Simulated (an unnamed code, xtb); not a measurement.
System: HfF2 (charge 0, triplet). SMILES: [F][Hf][F]

Atoms: Hf1, F2, F3. Bonds: Hf1-F2, Hf1-F3.

Optimised bond lengths (Å) and angles (degrees) at several levels: GFN-FF with xtb; HF/def2-TZVP with the unnamed code; SVWN5/def2-TZVP with the unnamed code; B3LYP-D3(BJ)/def2-TZVP with the unnamed code; wB97X-V/def2-TZVP with the unnamed code.

| coordinate | GFN-FF | HF/def2-TZVP | SVWN5/def2-TZVP | B3LYP-D3(BJ)/def2-TZVP | wB97X-V/def2-TZVP |
|---|---|---|---|---|---|
| Hf1-F2 | 1.868 | 1.928 | 1.897 | 1.928 | [?] |
| F2-Hf1-F3 | 180.0 | 140.1 | 135.2 | 142.0 | [?] |

Task: Complete the blanks.

Result: 
- Hf1-F2, wB97X-V/def2-TZVP: 1.920
- F2-Hf1-F3, wB97X-V/def2-TZVP: 136.3
